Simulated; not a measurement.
An input meant for Sn₂₇BH₄₀ (charge 0, doublet; with a point charge).

```yaml
crystal:
  periodic: [false, false, false]
  atoms:
    - {symbol: Sn, position_ang: [-1.615065, 1.593209, -7.383788]}
    - {symbol: Sn, position_ang: [1.687518, -1.708801, -7.256565]}
    - {symbol: Sn, position_ang: [-1.520678, -1.461386, -4.105099]}
    - {symbol: Sn, position_ang: [-1.541701, 1.470020, -1.869739]}
    - {symbol: Sn, position_ang: [1.412832, 1.340111, -3.967209]}
    - {symbol: Sn, position_ang: [1.412832, 1.340111, -3.967209]}
    - {symbol: Sn, position_ang: [-1.683209, -1.631536, 1.308587]}
    - {symbol: Sn, position_ang: [-1.598776, 1.649282, 4.384748]}
    - {symbol: Sn, position_ang: [1.694811, -1.640638, 4.385022]}
    - {symbol: Sn, position_ang: [1.675802, 1.730461, 1.223690]}
    - {symbol: Sn, position_ang: [-1.615928, -1.645510, 7.553973]}
    - {symbol: Sn, position_ang: [1.672479, 1.633167, 7.583201]}
    - {symbol: Sn, position_ang: [-3.273745, -0.055047, -5.820990]}
    - {symbol: Sn, position_ang: [-3.340932, 0.058267, -0.206084]}
    - {symbol: Sn, position_ang: [-3.252055, -0.017328, 5.938991]}
    - {symbol: Sn, position_ang: [-0.064955, -3.276977, -5.701413]}
    - {symbol: Sn, position_ang: [-0.049675, -3.188677, -0.368510]}
    - {symbol: Sn, position_ang: [0.012762, -3.280658, 5.938083]}
    - {symbol: Sn, position_ang: [0.151317, -0.001667, -8.901101]}
    - {symbol: Sn, position_ang: [-0.037178, 3.144965, -5.645852]}
    - {symbol: Sn, position_ang: [3.256277, -0.047643, -5.603006]}
    - {symbol: B, position_ang: [-0.210149, 0.005729, -2.976474]}
    - {symbol: Sn, position_ang: [-0.098745, 3.311003, -0.289427]}
    - {symbol: Sn, position_ang: [3.267634, 0.039838, -0.371785]}
    - {symbol: Sn, position_ang: [0.063220, 0.017487, 2.793535]}
    - {symbol: Sn, position_ang: [0.050800, 3.284263, 5.976141]}
    - {symbol: Sn, position_ang: [3.325496, 0.017027, 5.972738]}
    - {symbol: Sn, position_ang: [0.023985, -0.016016, 9.166901]}
    - {symbol: H, position_ang: [-2.513629, 2.675908, -8.411725]}
    - {symbol: H, position_ang: [2.698276, -2.676930, -8.295843]}
    - {symbol: H, position_ang: [-2.511525, -2.352312, -2.976285]}
    - {symbol: H, position_ang: [-2.508395, 2.352989, -3.025593]}
    - {symbol: H, position_ang: [2.229559, -2.260289, -3.241656]}
    - {symbol: H, position_ang: [2.235784, 2.276446, -2.742094]}
    - {symbol: H, position_ang: [-2.541144, -2.679502, 2.405570]}
    - {symbol: H, position_ang: [-2.566841, 2.629408, 3.315309]}
    - {symbol: H, position_ang: [2.672724, -2.617399, 3.321236]}
    - {symbol: H, position_ang: [2.632533, 2.649787, 2.356120]}
    - {symbol: H, position_ang: [-2.609059, -2.645686, 8.580039]}
    - {symbol: H, position_ang: [2.660037, 2.618678, 8.628666]}
    - {symbol: H, position_ang: [-4.147521, -1.140172, -6.860554]}
    - {symbol: H, position_ang: [-4.440729, 0.887793, -4.947940]}
    - {symbol: H, position_ang: [-4.532816, -0.823208, -1.110316]}
    - {symbol: H, position_ang: [-4.181732, 1.122188, 0.881333]}
    - {symbol: H, position_ang: [-4.223800, -1.003098, 4.887789]}
    - {symbol: H, position_ang: [-4.338401, 0.911421, 6.928058]}
    - {symbol: H, position_ang: [-1.114370, -4.173362, -6.758845]}
    - {symbol: H, position_ang: [0.825292, -4.434850, -4.763441]}
    - {symbol: H, position_ang: [-0.865411, -4.323367, -1.399765]}
    - {symbol: H, position_ang: [1.156642, -4.063274, 0.534273]}
    - {symbol: H, position_ang: [-0.968459, -4.250529, 4.880920]}
    - {symbol: H, position_ang: [0.937405, -4.369666, 6.928271]}
    - {symbol: H, position_ang: [-0.788765, -0.933973, -10.028655]}
    - {symbol: H, position_ang: [1.189261, 1.037497, -9.830962]}
    - {symbol: H, position_ang: [1.183512, 4.058127, -6.488267]}
    - {symbol: H, position_ang: [-0.925408, 4.251744, -4.645733]}
    - {symbol: H, position_ang: [4.111482, 1.108984, -6.582266]}
    - {symbol: H, position_ang: [4.441102, -0.926530, -4.690153]}
    - {symbol: H, position_ang: [0.745727, 4.497275, -1.236607]}
    - {symbol: H, position_ang: [-1.139227, 4.169037, 0.807207]}
    - {symbol: H, position_ang: [4.486684, 0.864662, -1.291025]}
    - {symbol: H, position_ang: [4.076474, -1.107078, 0.657005]}
    - {symbol: H, position_ang: [1.037921, 4.278169, 4.947850]}
    - {symbol: H, position_ang: [-0.889016, 4.348938, 6.978451]}
    - {symbol: H, position_ang: [4.314470, 1.005645, 4.941070]}
    - {symbol: H, position_ang: [4.395641, -0.921573, 6.970386]}
    - {symbol: H, position_ang: [-0.964018, 0.967736, 10.204714]}
    - {symbol: H, position_ang: [1.004029, -1.014100, 10.198541]}
basis:
  gaussian: {orbitals: def2-SVP, fitting: {mean_field: def2-universal-jkfit}, point_charges: [{charge: 0.50, position_ang: [8.066, 0.930, 0.183]}]}
magnetization: {spin_polarized: true, initial_magnetization: 1}
hamiltonian: {xc: {name: B3LYP5}}
output: {forces: true}
```

```sh
$ dft run in.yaml --threads 11 --pin off --events-out ev --progress --plain --max-ram 110592MiB --backend cuda --devices 0, --max-vram 75GiB
```

(1) Predict how the program answers.

Answers

(1) The input was rejected before any iteration. One atom was put on top of another.
```
Error: two nuclei lie on one point
```

The run behind this (68 atoms in its input) lasted 0.05 s of wall time on one NVIDIA H100 GPU, with 11 threads of AMD EPYC 7R13. The host was shared with other jobs. The program was a development build.
